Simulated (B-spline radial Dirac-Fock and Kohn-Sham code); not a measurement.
**Magnetic form factor of the 4d shell of Sg⁶⁴⁺**

System: Sg⁶⁴⁺, configuration [Kr] 4d6 (predicted ground configuration).

The run's input, task.json:

```json
{"items": [{
  "Z": 106,
  "q": 64,
  "cfg": [[1, 0, 2], [2, 0, 2], [2, 1, 6], [3, 0, 2], [3, 1, 6], [3, 2, 10], [4, 0, 2], [4, 1, 6], [4, 2, 6]],
  "A": 269,
  "rrms": 5.9666,
  "do": ["scatter"],
  "s": [0.0, 0.08, 0.1, 0.12, 0.14, 0.17, 0.2, 0.24, 0.29, 0.34, 0.41, 0.48, 0.58, 0.69, 0.82, 0.97, 1.15, 1.37, 1.63, 1.95, 2.31, 2.75, 3.28],
  "pz": [0, 0.1, 0.14, 0.18, 0.25, 0.34, 0.46, 0.62, 0.84, 1.1, 1.5, 2.1, 2.8, 3.8, 5.2, 7.1, 9.6, 13.0, 18.0, 24.0, 32.0],
  "hv_scatter": [1000, 5000, 8047.8, 30000, 50000, 200000, 500000, 1000000]
}]}
```

Command: `python xray_run.py task.json out`

Method: configuration-average Dirac-Fock orbitals. Computed with a radial atomic solver. ⟨j_K⟩ is the integral of the 4d radial density with the spherical Bessel function j_K(4πsr), s = sin θ/λ.

| s (Å⁻¹) | ⟨j0⟩ | ⟨j2⟩ | ⟨j4⟩ |
| --- | --- | --- | --- |
| 0 | 1.0000 | 0.0000 | 0.0000 |
| 0.08 | 0.9965 | 0.0014 | 0.0000 |
| 0.1 | 0.9945 | 0.0022 | 0.0000 |
| 0.12 | 0.9921 | 0.0031 | 0.0000 |
| 0.14 | 0.9893 | 0.0043 | 0.0000 |
| 0.17 | 0.9843 | 0.0063 | 0.0000 |
| 0.2 | 0.9783 | 0.0087 | 0.0000 |
| 0.24 | 0.9689 | 0.0124 | 0.0001 |
| 0.29 | 0.9548 | 0.0179 | 0.0001 |
| 0.34 | 0.9384 | 0.0244 | 0.0002 |
| 0.41 | 0.9115 | 0.0348 | 0.0005 |
| 0.48 | 0.8804 | 0.0467 | 0.0008 |
| 0.58 | 0.8298 | 0.0657 | 0.0017 |
| 0.69 | 0.7668 | 0.0887 | 0.0033 |
| 0.82 | 0.6854 | 0.1171 | 0.0062 |
| 0.97 | 0.5859 | 0.1495 | 0.0113 |
| 1.15 | 0.4657 | 0.1844 | 0.0202 |
| 1.37 | 0.3280 | 0.2166 | 0.0349 |

Radial moments of the shell: ⟨r²⟩ = 0.07438, ⟨r⁴⟩ = 0.008076, ⟨r⁶⟩ = 0.001144 in powers of bohr.
